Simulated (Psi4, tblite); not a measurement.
Interaction energy of C3H6O ··· H6Si2 (SMILES CC(C)=O and [SiH3][SiH3]). Monomers: optimised at B3LYP-D3(BJ) (def2-TZVP), held rigid. Orientation: lowest of the rigid-body minima from ten starts at GFN2-xTB. Only R, the distance of the centres of mass, is varied, so the lowest point isn't the relaxed dimer.

Geometry at R = 4.02 Å (first 10 atoms: monomer A):
```
18

C     -1.2813    -0.0372    -0.1840
C      0.0359     0.6204     0.1637
C      1.2641    -0.2606     0.1053
O      0.1032     1.7875     0.4718
H     -1.4761    -0.8713     0.4951
H     -1.2402    -0.4546    -1.1933
H     -2.0895     0.6870    -0.1175
H      1.3859    -0.6701    -0.9008
H      1.1504    -1.1121     0.7810
H      2.1476     0.3110     0.3787
Si    -1.6579     4.1763    -0.0060
Si    -2.0720     3.6833     2.2482
H     -2.3656     5.4192    -0.3992
H     -0.2045     4.3666    -0.2325
H     -2.1312     3.0678    -0.8705
H     -1.5988     4.7918     3.1127
H     -1.3645     2.4404     2.6415
H     -3.5255     3.4931     2.4747
```

Computed with: SAPT0/jun-cc-pVDZ, frozen core (Psi4); GFN2-xTB (tblite).

Interaction energies in kJ/mol (negative: bound); R is the distance of the centres of mass, d the H7···H15 distance.

```json
[
 {"R / Å": "3.45", "d / Å": "2.11", "SAPT0/jun-cc-pVDZ": "24.51", "GFN2-xTB": "3.26"},
 {"R / Å": "3.59", "d / Å": "2.20", "SAPT0/jun-cc-pVDZ": "10.47", "GFN2-xTB": "-5.50"},
 {"R / Å": "3.81", "d / Å": "2.35", "SAPT0/jun-cc-pVDZ": "-2.32", "GFN2-xTB": "-11.75"},
 {"R / Å": "4.02", "d / Å": "2.50", "SAPT0/jun-cc-pVDZ": "-7.78", "GFN2-xTB": "-12.96"},
 {"R / Å": "4.20", "d / Å": "2.63", "SAPT0/jun-cc-pVDZ": "-9.44", "GFN2-xTB": "-12.30"},
 {"R / Å": "4.39", "d / Å": "2.78", "SAPT0/jun-cc-pVDZ": "-9.54", "GFN2-xTB": "-10.92"},
 {"R / Å": "4.70", "d / Å": "3.04", "SAPT0/jun-cc-pVDZ": "-8.12", "GFN2-xTB": "-8.35"},
 {"R / Å": "5.00", "d / Å": "3.29", "SAPT0/jun-cc-pVDZ": "-6.31", "GFN2-xTB": "-6.25"},
 {"R / Å": "5.54", "d / Å": "3.77", "SAPT0/jun-cc-pVDZ": "-3.69", "GFN2-xTB": "-3.70"},
 {"R / Å": "6.18", "d / Å": "4.35", "SAPT0/jun-cc-pVDZ": "-1.94", "GFN2-xTB": "-2.03"},
 {"R / Å": "7.23", "d / Å": "5.33", "SAPT0/jun-cc-pVDZ": "-0.76", "GFN2-xTB": "-0.84"},
 {"R / Å": "8.50", "d / Å": "6.55", "SAPT0/jun-cc-pVDZ": "-0.30", "GFN2-xTB": "-0.36"}
]
```

Lowest grid point: SAPT0/jun-cc-pVDZ -9.54 kJ/mol at R = 4.39 Å; GFN2-xTB -12.96 kJ/mol at R = 4.02 Å.
